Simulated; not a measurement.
Values are calculated unless marked as measured or tabulated.
Species: the niobium ion Nb+. Configuration: [Kr] 4d4. Level of theory: scalar-relativistic Kohn-Sham, SCAN, spin-polarised, spherical densities, finite nucleus; open shells are filled with parallel spins first (spin-orbit coupling, left out, can overturn this in heavy ions); meta-GGA in the generalised Kohn-Sham scheme; Fermi nuclear charge, rms radius 4.324 fm (a radial shooting solver on a logarithmic mesh with Libxc functionals).

Local quantities along the radius. ELF = 1/(1 + alpha^2) is the electron localisation function; alpha = (tau - tau_W)/tau_unif compares the Pauli kinetic energy density with that of the uniform gas (summed over spins). tau is taken from the large components.

r (bohr)    ELF    alpha
0.001405  1.000  0.02124
0.001859  1.000  0.02142
0.002441  1.000  0.02215
0.003229  0.999  0.02364
0.004239  0.999  0.02610
0.005564  0.999  0.03009
0.007361  0.999  0.03682
0.009662  0.998  0.04795
0.01278   0.995  0.06878
0.01678   0.988   0.1088
0.0222    0.962   0.1989
0.02914   0.859   0.4058
0.03856   0.562   0.8823
0.05062   0.322    1.452
0.06644   0.374    1.294
0.0879    0.644   0.7437
0.1154    0.774   0.5400
0.1527    0.641   0.7478
0.2004    0.310    1.493
0.2651    0.401    1.223
0.348     0.723   0.6192
0.4605    0.762   0.5595
0.6044    0.434    1.143
0.7933    0.191    2.055
1.05      0.650   0.7336
1.378     0.772   0.5435
1.823     0.571   0.8666
2.393     0.315    1.475
3.166     0.143    2.444
4.156     0.045    4.595
5.499     0.006    12.86
7.217     0.000    57.75

On this mesh the ELF has minima near r = 0.058, 0.23, 0.79 bohr, which separate the shells, and maxima near 0.12 (0.77), 0.40 (0.78), 1.4 (0.77).

Self-consistent cycle (total energy in hartree, residual of the potential): 1: -3817.771317, 4e+00; 2: -3819.655821, 2e+00; 3: -3820.250986, 8e-01; 4: -3820.293835, 2e-01; 5: -3820.308679, 3e-02; 6: -3820.308483, 1e-02; 7: -3820.308433, 3e-03; 8: -3820.308426, 7e-04; 9: -3820.308423, 2e-04; 10: -3820.308425, 8e-05; 11: -3820.308426, 6e-05; 12: -3820.308426, 3e-05; 13: -3820.308426, 1e-05; 14: -3820.308426, 2e-06.

The calculation behind this took 0.19 s of wall time on one thread (processor not recorded).
